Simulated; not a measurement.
Species: Es3+. Configuration: [Rn] 5f10. Calculated with a radial shooting solver on a logarithmic mesh with Libxc functionals: Dirac Kohn-Sham, PBE, spin-unpolarised, spherical densities, point nucleus; open shells are shared between the two j in proportion to 2j + 1.

Spin-orbit splittings of the eigenvalues, e(l+1/2) - e(l-1/2), with zeta = 2 splitting/(2l+1) and mean radii in bohr:

| shell | occ. | splitting (eV) | zeta (eV) | <r> j=l-1/2 | <r> j=l+1/2 |
|---|---|---|---|---|---|
| 2p | 6 | 5558 | 3705 | 0.04023 | 0.05148 |
| 3p | 6 | 1305 | 870.2 | 0.1228 | 0.1430 |
| 3d | 10 | 252.3 | 100.9 | 0.1227 | 0.1285 |
| 4p | 6 | 352.7 | 235.2 | 0.2808 | 0.3193 |
| 4d | 10 | 62.85 | 25.14 | 0.3133 | 0.3243 |
| 4f | 14 | 17.34 | 4.955 | 0.3076 | 0.3129 |
| 5p | 6 | 90.55 | 60.37 | 0.5961 | 0.6770 |
| 5d | 10 | 13.44 | 5.374 | 0.7415 | 0.7691 |
| 5f | 10 | 1.908 | 0.5450 | 1.078 | 1.110 |
| 6p | 6 | 14.78 | 9.851 | 1.399 | 1.642 |
| 6d | 0 | 1.100 | 0.4401 | 2.279 | 2.378 |

The calculation behind this needed 0.23 s of wall time on one thread (processor not recorded).
